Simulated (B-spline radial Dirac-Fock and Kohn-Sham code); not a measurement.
## X-ray lines that fill the 3d5/2 vacancy in Es⁴⁺

System: einsteinium as Es⁴⁺, [Rn] 5f9, inside a Watson sphere of charge -4 and radius 2.4 Å (a model of the Madelung potential; inside it an electron's potential energy is raised by 24.0 eV).

Input file task.json (cfg lists n, l and occupation; rrms is the nuclear radius in fm):

```json
{"items": [{
  "Z": 99,
  "q": 4,
  "cfg": [[1, 0, 2], [2, 0, 2], [2, 1, 6], [3, 0, 2], [3, 1, 6], [3, 2, 10], [4, 0, 2], [4, 1, 6], [4, 2, 10], [4, 3, 14], [5, 0, 2], [5, 1, 6], [5, 2, 10], [5, 3, 9], [6, 0, 2], [6, 1, 6]],
  "A": 252,
  "rrms": 5.8505,
  "watson": [-4, 2.4],
  "do": ["binding", "quiet", "decay"],
  "holes": ["K", "L1", "L2", "L3", "M1", "M2", "M3", "M4", "M5", "N1", "N2", "N3", "N4", "N5", "N6", "N7"]
}]}
```

Command: `python xray_run.py task.json out`

Method: a relativistic independent-particle model: LDA orbitals of the hole state, radiative multipoles to third order, Auger rates from the Coulomb interaction with a continuum orbital, Dirac-Fock energies. Computed with a radial B-spline solver.

```tsv
line	multipole	energy (eV)	width (meV)	share (%)
Mζ1	E1	3030.9	6.88	2.53
Mα2	E1	3806.7	11.9	4.36
Mα1	E1	3823.5	233	85.6
M5-O3	E1	4103.6	1.70	0.624
M5-P3	E1	4359.6	0.300	0.110
M5-O6	E1	4371.0	0.897	0.330
M5-O7	E1	4373.0	17.5	6.45
```

The listed lines hold 100.0 % of the radiative rate. The radiative width is 0.272 eV in the length form and 0.273 eV in the velocity form; the two differ because the transition energies are not eigenvalue differences of the potential that gave the orbitals.
